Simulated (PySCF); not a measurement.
Screening by computed properties: pick the candidate that meets the target.

Species are written as SMILES; each is one conformer at its optimised geometry, gas phase, non-relativistic unless stated. Electronic properties by PySCF.

The conformers computed, where there is a choice (atom-mapped SMILES and torsion angles):
- `[CH2:1]=[CH:2][Si@H:3]([CH2:4][CH3:5])[NH:6][CH3:7]`: C1–C2–Si3–C4 -99°, C2–Si3–C4–C5 58°, C2–Si3–N6–C7 -58°
- `[CH3:1][NH:2][Si@H:3]1[CH2:4][C@H:5]([CH3:6])[CH2:7]1`: C1–N2–Si3–C4 93°
- `[SiH3:1][O:2][CH2:3][O:4][C:5](=[S:6])[O:7][SiH3:8]`: Si1–O2–C3–O4 57°, O2–C3–O4–C5 -93°, C3–O4–C5–S6 -12°, O4–C5–O7–Si8 -5°
- `[CH3:1][S:2][SiH2:3][C:4]1=[CH:5][SiH2:6][C@H:7]1[F:8]`: C1–S2–Si3–C4 -60°, S2–Si3–C4–C5 86°
- `[CH3:1][O:2][CH2:3][C@:4]1([C:5]#[N:6])[CH2:7][SiH2:8]1`: C1–O2–C3–C4 179°, O2–C3–C4–C5 -160°
- `[CH2:1]=[CH:2][C@H:3]([C:4]#[N:5])[CH2:6][O:7][SiH3:8]`: C1–C2–C3–C4 -115°, C2–C3–C6–O7 -71°, C3–C6–O7–Si8 178°

The conformers of `N#CC[C@@H]1CCO[SiH2]1` and `N[SiH]1CCCCC1` aren't listed.

Question: Wanted: lowest triplet excitation (Tamm–Dancoff) between 3.8 eV and 5 eV (TDA B3LYP/def2-SVPD) and static isotropic polarisability below 100 au (B3LYP/def2-SVPD), at GFN2-xTB geometries. Which candidate meets both?
A. `C=C[Si@H](CC)NC`
B. `CS[SiH2]C1=C[SiH2][C@H]1F`
C. `CN[Si@H]1C[C@H](C)C1`
D. `N#CC[C@@H]1CCO[SiH2]1`
E. `C1C=CP(C=C1)[SiH3]`
F. `N[SiH]1CCCCC1`
G. `[SiH3]OCOC(=S)O[SiH3]`

Answer: A. Computed values:
```csv
species,lowest triplet excitation (Tamm–Dancoff),static isotropic polarisability
[SiH3]OCOC(=S)O[SiH3],3.44 eV,108.2 au
C1C=CP(C=C1)[SiH3],3.70 eV,112.8 au
CS[SiH2]C1=C[SiH2][C@H]1F,3.91 eV,122.6 au
C=C[Si@H](CC)NC,4.39 eV,96.2 au
CN[Si@H]1C[C@H](C)C1,5.38 eV,93.3 au
N[SiH]1CCCCC1,5.90 eV,90.5 au
N#CC[C@@H]1CCO[SiH2]1,6.41 eV,86.7 au
```

Question: Wanted: HOMO energy below -6.8 eV (B3LYP/def2-SVPD) and smallest rotational constant below 1 GHz (GFN2-xTB), at GFN2-xTB geometries. Which candidate meets both?
A. `C=C[Si@H](CC)NC`
B. `COC[C@]1(C#N)C[SiH2]1`
C. `C#CCF`
D. `[SiH3]OCOC(=S)O[SiH3]`

Answer: B. Computed values:
| species | HOMO energy | smallest rotational constant |
| --- | --- | --- |
| C#CCF | -8.05 eV | 4.269 GHz |
| COC[C@]1(C#N)C[SiH2]1 | -7.06 eV | 0.964 GHz |
| [SiH3]OCOC(=S)O[SiH3] | -6.56 eV | 0.678 GHz |
| C=C[Si@H](CC)NC | -6.38 eV | 1.027 GHz |

Question: Wanted: HOMO–LUMO gap above 7 eV (B3LYP/def2-SVPD) and dipole moment below 2 D (B3LYP/def2-SVPD), at GFN2-xTB geometries. Which candidate meets both?
A. `COC[C@]1(C#N)C[SiH2]1`
B. `C#CCF`
C. `C=C[Si@H](CC)NC`
D. `CN[Si@H]1C[C@H](C)C1`
E. `[SiH3]OCOC(=S)O[SiH3]`

Answer: B. Computed values:
```
              species  HOMO–LUMO gap  dipole moment
[SiH3]OCOC(=S)O[SiH3]        5.13 eV         2.70 D
      C=C[Si@H](CC)NC        5.87 eV         0.61 D
COC[C@]1(C#N)C[SiH2]1        6.30 eV         4.85 D
 CN[Si@H]1C[C@H](C)C1        6.63 eV         1.19 D
                C#CCF        7.74 eV         1.77 D
```

Question: Wanted: lowest singlet excitation above 6 eV (TDDFT B3LYP/def2-SVPD) and electronic spatial extent ⟨r²⟩ about the centre of nuclear charge above 1240 bohr² (B3LYP/def2-SVPD), at GFN2-xTB geometries. Which candidate meets both?
A. `O(CO[SiH3])C(=S)O[SiH3]`
B. `C1[SiH2][C@]1(C#N)COC`
C. `C#CCF`
D. `CN[Si@H]1C[C@H](C)C1`
E. `C1=CP(C=CC1)[SiH3]`
F. `C=C[C@H](C#N)CO[SiH3]`
G. `C=C[Si@H](CC)NC`

Answer: F. Computed values:
| species | lowest singlet excitation | electronic spatial extent ⟨r²⟩ about the centre of nuclear charge |
| --- | --- | --- |
| O(CO[SiH3])C(=S)O[SiH3] | 3.75 eV | 1796 bohr² |
| C1=CP(C=CC1)[SiH3] | 4.55 eV | 1159 bohr² |
| C=C[Si@H](CC)NC | 4.99 eV | 1232 bohr² |
| CN[Si@H]1C[C@H](C)C1 | 5.62 eV | 1243 bohr² |
| C1[SiH2][C@]1(C#N)COC | 5.77 eV | 1268 bohr² |
| C#CCF | 6.10 eV | 286 bohr² |
| C=C[C@H](C#N)CO[SiH3] | 6.78 eV | 1594 bohr² |

Time and hardware: 10 timed runs behind this (TDDFT B3LYP/def2-SVPD; inputs of 7 to 20 atoms) took 4 s to 2.2 min of wall time each (median 80 s), on one thread of various Arm Neoverse and Intel Xeon processors (where recorded). Some hosts were shared with other jobs.
